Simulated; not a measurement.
Reactions of CH$_{3}$ClFInO (`C[O][In]([F])[Cl]`).

Calculated with an electronic-structure code (gas phase, PBE0-D4/def2-TZVP geometries, no zero-point term in ΔE). CCSD(T)/CBS is the MP2 limit (def2-TZVPP, def2-QZVPP) plus CCSD(T) − MP2 in def2-TZVPP, frozen cores. This one scheme is used for every species. Open shells (•) are unrestricted, without spin–orbit coupling. Elements past krypton have def2 core potentials. For In outer-core shells are correlated without core-valence functions, which leaves a few kJ/mol of doubt a bond. Each species was taken in one conformer, which may not be the lowest.

Q: Order these by ΔE at CCSD(T)/CBS, lowest first. (An estimate is asked.)
A. `C[O][In]([F])[Cl]` + `O[SiH3]` → `[F][In]([Cl])[O][SiH3]` + CH₃OH
B. `C[O][In]([F])[Cl]` + HCl → `C[O][In]([Cl])[Cl]` + H–F
C. `C[O][In]([F])[Cl]` + H₂S → `C[O][In]([F])[SH]` + HCl
D. `C[O][In]([F])[Cl]` + CH₄ → `C[O][In]([CH3])[Cl]` + H–F
E. `C[O][In]([F])[Cl]` → `[CH3]`• + `[O][In]([F])[Cl]`•
F. `C[O][In]([F])[Cl]` + `CC(C)(C)N` → `C[C](C)(C)[In]([F])[Cl]` + `CON`

A: B (-64.8 kJ/mol), A (-19.5 kJ/mol), C (+14.2 kJ/mol), D (+45.4 kJ/mol), F (+184.5 kJ/mol), E (+412.5 kJ/mol).

Largest T1 diagnostic: 0.017, for `[O][In]([F])[Cl]`•.

Wall times of runs on species here: PBE0-D4/def2-TZVP vibrational analysis (15 runs), 1.2 s to 5.1 min each. They ran on 2 to 4 threads of various AMD EPYC, Arm Neoverse and Intel Xeon processors (where recorded), plus one NVIDIA H100 GPU for one of the runs. Some shared hosts and GPUs; development build.
